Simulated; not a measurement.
Results at the PBE0-D4/def2-TZVP geometry: HOMO energy (PBE0/def2-TZVPP) -6.73 eV; HOMO energy (PBE/def2-TZVPP) -5.72 eV; HOMO energy (ωB97M-V/def2-TZVPP) -8.72 eV.

Each molecule was computed in one conformer, which needn't be the lowest.

Problem. Which molecule gave them?
A. `CC=C=CCl`
B. `[CH3][Ga]([SiH3])[SH]`
C. `[CH3][GaH][SiH2]S`
D. `COC(C)(F)F`

Solution. C. The others give `COC(C)(F)F`: -8.63, -6.95, -11.06; `CC=C=CCl`: -7.22, -6.03, -9.40; `[CH3][Ga]([SiH3])[SH]`: -7.54, -6.38, -9.63.

Wall-clock times of runs on species here: PBE0-D4/def2-TZVP relaxation (4 runs), 23 to 48 s each. They ran on 4 threads of AMD EPYC 7R43 or Arm Neoverse V2. Shared hosts; development build.
